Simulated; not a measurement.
Species: Nb. Configuration: [Kr] 4d4.5 5s0.5 (fractional occupations, a model configuration). All-electron calculation, scalar-relativistic Kohn-Sham, r2SCAN, spin-polarised, spherical densities, finite nucleus; open shells are filled with parallel spins first (spin-orbit coupling, left out, can overturn this in heavy ions); meta-GGA in the generalised Kohn-Sham scheme; Fermi nuclear charge, rms radius 4.324 fm. Program: a radial shooting solver on a logarithmic mesh with Libxc functionals.

Normalised radial functions P(r) = r R(r), r in bohr:

```
   r/bohr * 3d down (the largest magnitude, 1.53, reaches the edge; | marks zero)
 0.001221 *
 0.001641 *
 0.002189 *
 0.002943 *
 0.003925 *
 0.005277 *
 0.007038 *
 0.009463 *
  0.01262 *
  0.01697 *
  0.02263 *
  0.03043 |*
  0.04058 | *
  0.05456 |   *
  0.07277 |       *
  0.09784 |              *
   0.1305 |                        *
   0.1755 |                                    *
    0.234 |                                               *
   0.3146 |                                                      *
   0.4196 |                                                   *
   0.5642 |                                       *
   0.7525 |                       *
    1.012 |         *
    1.349 |  *
    1.814 |*
     2.42 *
    3.253 *
    4.339 *
    5.833 *
     7.78 *
    10.46 *
```

3d down: eigenvalue -196.55 eV, 0 radial nodes, <r> = 0.433 bohr, 90 % of the charge inside 0.693 bohr.

Timing: the calculation behind this took 0.17 s on one thread (processor not recorded).
